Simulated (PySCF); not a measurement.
HO₃S, SMILES O=[SH](=O)[O-], charge -1. Atoms are numbered in the order given.

```xyz
5

S      0.0000     0.0000     0.1749
O     -1.2573    -0.7259    -0.1815
O      0.0000     1.4518    -0.1815
O      1.2573    -0.7259    -0.1815
H      0.0000     0.0000     1.5584
```
Charge -1, spin multiplicity 1.

Geometry optimised at B3LYP-D3(BJ)/def2-SVPD.

The numbers are results of PySCF with HF/def2-TZVPD, not measurements.

Mulliken values depend strongly on the basis, most of all with diffuse functions as here. ESP charges are fitted to the potential on shells at 1.4 to 2.0 van der Waals radii. Atomic charges (e):

| atom | IAO | Mulliken | meta-Löwdin | ESP fit |
|---|---|---|---|---|
| S1 | ? | 1.13 | 2.12 | 1.23 |
| O2 | ? | -0.74 | -1.00 | -0.73 |
| O3 | ? | -0.74 | -1.00 | -0.73 |
| O4 | ? | -0.74 | -1.00 | -0.73 |
| H5 | ? | 0.08 | -0.13 | -0.05 |

Problem. Some entries are withheld; supply them. (An estimate is asked for; the answer gives what the named calculation found.)

Solution. 
- S1, IAO: 2.34
- O2, IAO: -1.07
- O3, IAO: -1.07
- O4, IAO: -1.07
- H5, IAO: -0.14
